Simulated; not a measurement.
Reactions of BH₄O₂Sb (`O[B](O)[SbH2]`).

Calculated with an electronic-structure code (gas phase, PBE0-D4/def2-TZVP geometries, no zero-point term in ΔE). CCSD(T)/CBS is the MP2 limit (def2-TZVPP, def2-QZVPP) plus CCSD(T) − MP2 in def2-TZVPP, frozen cores. This one scheme is used for every species. Functionals use def2-TZVPP. def2 core potentials past Kr. For I, Sb, Te outer-core shells are correlated without core-valence functions, which leaves a few kJ/mol of doubt a bond. One conformer a species, not always the lowest.

```
                                                               reaction  B2PLYP (kJ/mol)  CCSD/CBS(def2) (kJ/mol)
                    `O[B](O)[SbH2]` + `ClCI` → `OB(O)CI` + `[Cl][SbH2]`             -150                     -153
`O[B](O)[SbH2]` + `O[Si](Cl)(Cl)Cl` → `OB(O)O[Si](Cl)(Cl)Cl` + `[SbH3]`             -139                     -137
                    `O[B](O)[SbH2]` + `C=CCO` → `C=CCOB(O)O` + `[SbH3]`             -137                     -134
                 `O[B](O)[SbH2]` + `CC[TeH]` → `CC[Te]B(O)O` + `[SbH3]`              -50                      -49
                        `O[B](O)[SbH2]` + `C=N` → `C=[N][SbH2]` + `OBO`                0                        8
                      `O[B](O)[SbH2]` + `C#CO` → `C#C[O][SbH2]` + `OBO`              -40                      -32
                        `O[B](O)[SbH2]` + `CC` → `C[CH2][SbH2]` + `OBO`               14                       12
```

Give the CCSD(T)/CBS values in the same order. (Estimate.)

The program gave: -149, -133, -131, -51, 7, -31, 12 kJ/mol.

Largest T1 diagnostic: 0.015, for `C#C[O][SbH2]`.

Wall-clock times of runs on species here (4 to 14 atoms): PBE0-D4/def2-TZVPP single point (18 runs), 0.35 to 6.5 s each on 2 to 4 threads, plus one NVIDIA H100 GPU for 3 of the runs; PBE0-D4/def2-TZVP vibrational analysis (14 runs), 3.5 s to 3 min each on 2 to 4 threads. They ran on various AMD EPYC and Arm Neoverse processors (where recorded). Some hosts and some GPUs were shared, and the program was a development build.
